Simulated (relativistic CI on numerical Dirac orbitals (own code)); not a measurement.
# Forbidden lines of Rf⁵⁶⁺

Calculated at this level of theory: Dirac-Coulomb-Breit CI, separate exchange-only KLI orbitals for each configuration, a model potential for QED, unscaled Slater integrals (own radial code, finite nucleus).

Configuration list (outside the closed core [Ar] 3d10): 4s2.4p6.4d10.4f2, 4s2.4p6.4d9.4f3, 4s2.4p5.4d10.4f3, 4s2.4p6.4d10.4f.5s, 4s2.4p6.4d10.4f.5p, 4s.4p6.4d10.4f3, 4s2.4p6.4d10.5s2, 4s2.4p6.4d9.4f2.5s, 4s2.4p6.4d10.5s.5p, 4s2.4p6.4d10.4f.5d, 4s2.4p6.4d9.4f.5s2, 4s2.4p6.4d9.4f2.5p, 4s2.4p6.4d10.5s.5d, 4s2.4p6.4d10.5p2, 4s2.4p6.4d10.4f.5f, 4p6.4d10.4f4. Levels of other configurations are missing.

| λ vac (Å) | Lower | Upper | Type | A (s⁻¹) | E lower (10³ cm⁻¹) | E upper (10³ cm⁻¹) |
| --- | --- | --- | --- | --- | --- | --- |
| 32.397 | 4s2.4p6.4d10.4f2 1I_6 [7] | 4s2.4p6.4d9.4f3 3K°_8 [123] | M2 | 5.78e+04 | 321.6 | 3408.3 |
| 286.59 | 4s2.4p6.4d10.4f2 3P_1 [9] | 4s2.4p6.4d10.4f2 1S_0 [13] | M1 | 6.51e+05 | 361.6 | 710.5 |
| 316.16 | 4s2.4p6.4d10.4f2 3F_3 [6] | 4s2.4p6.4d10.4f2 1D_2 [12] | M1 | 8.98e+04 | 266.0 | 582.3 |
| 332.44 | 4s2.4p6.4d9.4f3 5L°_8 [34] | 4s2.4p6.4d9.4f3 3K°_8 [113] | M1 | 8.25e+04 | 3082.7 | 3383.5 |
| 351.23 | 4s2.4p6.4d9.4f3 3M°_9 [42] | 4s2.4p6.4d9.4f3 5K°_9 [124] | M1 | 4.23e+04 | 3125.2 | 3409.9 |
| 353.22 | 4s2.4p6.4d9.4f3 3M°_9 [42] | 4s2.4p6.4d9.4f3 3K°_8 [123] | M1 | 3.69e+04 | 3125.2 | 3408.3 |
| 357.99 | 4s2.4p6.4d10.4f2 3F_2 [2] | 4s2.4p6.4d10.4f2 3P_2 [8] | M1 | 1.58e+05 | 47.2 | 326.5 |
| 361.50 | 4s2.4p6.4d9.4f3 3L°_7 [18] | 4s2.4p6.4d9.4f3 3L°_8 [56] | M1 | 1.67e+04 | 2881.6 | 3158.2 |
| 364.56 | 4s2.4p6.4d10.4f2 3H_5 [4] | 4s2.4p6.4d10.4f2 3F_4 [11] | M1 | 2.06e+04 | 238.7 | 513.0 |
| 371.54 | 4s2.4p6.4d10.4f2 3H_5 [4] | 4s2.4p6.4d10.4f2 3H_6 [10] | M1 | 2.95e+05 | 238.7 | 507.8 |
| 381.51 | 4s2.4p6.4d10.4f2 3H_4 [1] | 4s2.4p6.4d10.4f2 1G_4 [5] | M1 | 9.29e+04 | 0.0 | 262.1 |
| 390.99 | 4s2.4p6.4d10.4f2 3P_2 [8] | 4s2.4p6.4d10.4f2 1D_2 [12] | M1 | 2.19e+05 | 326.5 | 582.3 |
| 392.16 | 4s2.4p6.4d9.4f3 3M°_10 [49] | 4s2.4p6.4d9.4f3 3N°_11 [117] | M1 | 1.10e+05 | 3139.7 | 3394.7 |
| 397.28 | 4s2.4p6.4d9.4f3 3L°_8 [56] | 4s2.4p6.4d9.4f3 5K°_9 [124] | M1 | 7.41e+04 | 3158.2 | 3409.9 |
| 398.66 | 4s2.4p6.4d10.4f2 1G_4 [5] | 4s2.4p6.4d10.4f2 3F_4 [11] | M1 | 1.53e+05 | 262.1 | 513.0 |
| 399.82 | 4s2.4p6.4d9.4f3 3L°_8 [56] | 4s2.4p6.4d9.4f3 3K°_8 [123] | M1 | 7.52e+04 | 3158.2 | 3408.3 |
| 400.48 | 4s2.4p6.4d9.4f3 5K°_7 [37] | 4s2.4p6.4d9.4f3 5K°_8 [101] | M1 | 3.46e+05 | 3093.0 | 3342.7 |
| 404.91 | 4s2.4p6.4d10.4f2 3F_3 [6] | 4s2.4p6.4d10.4f2 3F_4 [11] | M1 | 1.78e+05 | 266.0 | 513.0 |
| 410.24 | 4s2.4p6.4d9.4f3 3L°_7 [48] | 4s2.4p6.4d9.4f3 3K°_8 [113] | M1 | 1.50e+05 | 3139.7 | 3383.5 |
| 419.02 | 4s2.4p6.4d10.4f2 3H_4 [1] | 4s2.4p6.4d10.4f2 3H_5 [4] | M1 | 2.81e+05 | 0.0 | 238.7 |
| 425.75 | 4s2.4p6.4d9.4f3 5L°_8 [34] | 4s2.4p6.4d9.4f3 5L°_9 [95] | M1 | 3.74e+05 | 3082.7 | 3317.5 |
| 451.64 | 4s2.4p6.4d9.4f3 3M°_9 [42] | 4s2.4p6.4d9.4f3 5L°_10 [102] | M1 | 9.52e+04 | 3125.2 | 3346.6 |
| 453.13 | 4s2.4p6.4d10.4f2 3P_1 [9] | 4s2.4p6.4d10.4f2 1D_2 [12] | M1 | 6.40e+04 | 361.6 | 582.3 |
| 457.04 | 4s2.4p6.4d10.4f2 3F_2 [2] | 4s2.4p6.4d10.4f2 3F_3 [6] | M1 | 1.77e+05 | 47.2 | 266.0 |
| 483.30 | 4s2.4p6.4d9.4f3 3M°_10 [49] | 4s2.4p6.4d9.4f3 5L°_10 [102] | M1 | 1.07e+05 | 3139.7 | 3346.6 |
| 497.34 | 4s2.4p6.4d9.4f3 3L°_7 [18] | 4s2.4p6.4d9.4f3 5L°_8 [34] | M1 | 2.43e+05 | 2881.6 | 3082.7 |
| 519.96 | 4s2.4p6.4d9.4f3 3M°_9 [42] | 4s2.4p6.4d9.4f3 5L°_9 [95] | M1 | 4.69e+04 | 3125.2 | 3317.5 |
| 528.00 | 4s2.4p6.4d10.4f2 3P_0 [3] | 4s2.4p6.4d10.4f2 3P_1 [9] | M1 | 8.63e+04 | 172.2 | 361.6 |
| 537.12 | 4s2.4p6.4d10.4f2 1I_6 [7] | 4s2.4p6.4d10.4f2 3H_6 [10] | M1 | 4.38e+04 | 321.6 | 507.8 |
| 564.25 | 4s2.4p6.4d9.4f3 3L°_9 [72] | 4s2.4p6.4d9.4f3 5K°_9 [124] | M1 | 5.80e+04 | 3232.7 | 3409.9 |

Terms are leading LS components. Brackets give the number of a level in order of energy, since labels repeat. The list gives strong lines, with weight on those to low levels, among the lowest 200 of 1766 levels, so that lines to higher ones, which can be the strongest, are missing. Levels whose partners in the same complex of configurations lie outside the list can be far off, and so can their lines. Rates are taken at the computed energies, electric ones in the length gauge.

At this charge energies of transitions that change n are usually good to better than 1 %, and those within a shell (Δn = 0) to a few per cent.

LS names give the leading component of a level, which can be under half, so a name can repeat, a term be missing and a line seem to break the LS rules.

Run time: the run behind this took 1.1 s (wall time) on one thread (processor not recorded).
